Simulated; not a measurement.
cis-Ti(OMe)2(fmdMe)2 (C8H20N4O2Ti) was relaxed with PBE-D4 (def2-SVP) in these states: charge +1 doublet, charge -1 doublet, neutral singlet. The geometries follow in no particular order.

A:

```xyz
35

Ti   -0.1538    0.3491    0.5743
O    -0.8823   -0.9279    1.6245
C    -1.0434   -2.3000    1.7725
H    -2.1020   -2.5474    2.0206
H    -0.4086   -2.6939    2.6013
H    -0.7779   -2.8468    0.8375
O    -0.3885    1.7631    1.6627
C    -0.9691    2.0348    2.9017
H    -1.3410    1.0982    3.3818
H    -1.8257    2.7403    2.7944
H    -0.2297    2.5107    3.5862
N    -0.4325   -1.0687   -1.2190
C     0.1106   -2.1028   -2.0463
C    -1.3612   -0.2410   -1.6384
N    -1.6333    0.7740   -0.8097
C    -2.6109    1.7890   -1.0815
H     1.1804   -1.9041   -2.2955
H    -0.4376   -2.2140   -3.0129
H     0.0918   -3.0914   -1.5341
H    -1.8788   -0.3452   -2.6289
H    -3.4412    1.7759   -0.3391
H    -3.0645    1.6643   -2.0922
H    -2.1592    2.8047   -1.0376
N     1.8328   -0.3446    0.7774
C     2.6098   -1.3672    1.4155
C     2.2361    0.3284   -0.2966
N     1.3292    1.1532   -0.7876
C     1.4782    1.8530   -2.0267
H     2.7271   -1.1716    2.5044
H     3.6309   -1.4466    0.9755
H     2.1301   -2.3680    1.3211
H     3.2492    0.1845   -0.7551
H     0.7584    1.4759   -2.7910
H     2.5033    1.7429   -2.4520
H     1.2733    2.9395   -1.9073
```

B:

```tsv
atom	x (Å)	y (Å)	z (Å)
Ti1	-0.527	0.041	0.536
O2	-2.001	1.032	-0.198
C3	-1.950	2.052	-1.123
H4	-1.605	3.033	-0.690
H5	-2.959	2.262	-1.578
H6	-1.253	1.837	-1.978
O7	-0.859	0.485	2.336
C8	-1.468	1.617	2.839
H9	-2.245	2.025	2.141
H10	-0.744	2.455	3.042
H11	-1.978	1.415	3.821
N12	0.665	0.146	-1.391
C13	0.999	-0.561	-2.580
C14	1.520	0.975	-0.804
N15	1.149	1.378	0.410
C16	1.934	2.266	1.203
H17	1.156	-1.656	-2.390
H18	1.937	-0.185	-3.069
H19	0.185	-0.503	-3.343
H20	2.501	1.276	-1.268
H21	1.446	3.262	1.347
H22	2.946	2.462	0.762
H23	2.090	1.855	2.228
N24	-1.290	-1.877	-0.062
C25	-2.351	-2.474	-0.805
C26	-0.109	-2.473	0.111
N27	0.793	-1.780	0.790
C28	2.165	-2.168	0.790
H29	-3.196	-2.819	-0.156
H30	-2.021	-3.365	-1.401
H31	-2.792	-1.736	-1.513
H32	0.134	-3.460	-0.379
H33	2.790	-1.477	0.169
H34	2.332	-3.202	0.386
H35	2.606	-2.139	1.815
```

C:

```
atom    x (Å)    y (Å)    z (Å)
 Ti1  -0.0504   0.5966  -0.0811
  O2  -1.7172   1.1597  -0.1944
  C3  -3.1114   1.1593  -0.0747
  H4  -3.5760   1.4449  -1.0430
  H5  -3.4315   1.8992   0.6906
  H6  -3.4893   0.1547   0.2181
  O7   0.9229   2.0363  -0.3849
  C8   1.0684   3.3817  -0.7544
  H9   0.0761   3.8753  -0.8476
 H10   1.6050   3.4585  -1.7248
 H11   1.6682   3.9192   0.0110
 N12  -0.6995  -1.5775  -0.3400
 C13  -1.2761  -2.7406   0.2677
 C14  -0.2703  -1.5599  -1.5977
 N15   0.2558  -0.3905  -1.9473
 C16   0.7854  -0.0963  -3.2492
 H17  -0.8513  -2.8898   1.2844
 H18  -1.1253  -3.6692  -0.3255
 H19  -2.3706  -2.5959   0.4164
 H20  -0.3204  -2.4352  -2.2881
 H21   0.2034   0.7242  -3.7237
 H22   0.7649  -0.9786  -3.9234
 H23   1.8304   0.2716  -3.1628
 N24   0.0607   0.3044   2.0313
 C25  -0.5582   0.7509   3.2481
 C26   1.1237  -0.4894   1.9790
 N27   1.5210  -0.7165   0.7297
 C28   2.6521  -1.5246   0.3828
 H29  -0.4603   1.8546   3.3471
 H30  -0.1085   0.2773   4.1467
 H31  -1.6471   0.5319   3.2305
 H32   1.6141  -0.9230   2.8821
 H33   2.4302  -2.1176  -0.5300
 H34   2.9570  -2.2158   1.1982
 H35   3.5242  -0.8800   0.1288
```

**Question.** Judge from the bond lengths which geometry belongs to which state (an estimate).

**Answer.** A is the neutral singlet (Ti1–O2 1.807 Å, Ti1–O7 1.800 Å, Ti1–N27 2.168 Å); B is the charge -1 doublet (Ti1–O2 1.921 Å, Ti1–O7 1.884 Å, Ti1–N27 2.264 Å); C is the charge +1 doublet (Ti1–O2 1.763 Å, Ti1–O7 1.764 Å, Ti1–N27 2.203 Å).

At PBE-D4/def2-SVP the highest occupied level of the relaxed charge -1 doublet lies above zero (up to 2.25 eV). By energy differences its removal costs 0.45 eV (each at its own geometry, to the charge 0 singlet, at PBE0-D4/def2-TZVP). The name describes the singlet; other states may take another shape.

Time and hardware: 3 timed runs behind this (PBE-D4/def2-SVP relaxation; inputs of 35 atoms) needed 39 s to 2 min of wall time each, on one NVIDIA H100 GPU, with 2 threads of AMD EPYC 7R13. Launch command: `dft run in.yaml --threads 2 --pin off --events-out ev --progress --plain --max-ram 31744MiB --backend cuda --devices 0, --max-vram 18GiB`. The hosts and some GPUs were shared, and the program was a development build.
